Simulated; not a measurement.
Species: difluoro(dimethyl)silane, C2H6F2Si (charge 0, singlet). SMILES: C[Si](F)(F)C
Structure (B3LYP-D3(BJ)/def2-TZVP minimum search):
```
Si
F 1 1.6020
F 1 1.6020 2 105.85
C 1 1.8491 2 108.73 3 -116.66
H 4 1.0915 1 110.71 2 57.40
H 4 1.0919 5 108.11 1 121.60
H 4 1.0919 5 108.11 6 116.79
C 1 1.8491 2 108.73 3 116.66
H 8 1.0915 1 110.71 2 -57.40
H 8 1.0919 9 108.11 1 -121.60
H 8 1.0919 9 108.11 10 -116.79
```

Property: atomisation energy (electronic, to ground-state atoms), in kcal/mol. Correlated levels leave the core frozen unless marked. Open shells are spin-unrestricted. Spin-orbit coupling is left out. Non-relativistic. The coupled-cluster limit lacks core correlation, which all-electron functionals hold. CBS marks a two-point X^-3 extrapolation of the correlation energy; Hartree-Fock from the larger set.

| level | program | atomisation energy (kcal/mol) |
|---|---|---|
| BLYP-D4/def2-TZVPD | unnamed code + dftd4 | 1049.9 |
| PBE0-D3(BJ)/def2-TZVPD | unnamed code + dftd3 | 1053.6 |
| r2SCANh-D4/def2-TZVPD | unnamed code + dftd4 | 1054.4 |
| wB97X/def2-TZVPD | unnamed code | 1057.6 |

**Question.** What does CCSD(T)/CBS(aug-cc-pV(T+d)Z,aug-cc-pV(Q+d)Z) give?

**Answer.** 1063.2 kcal/mol, so wB97X/def2-TZVPD differs from it by -5.6 kcal/mol.
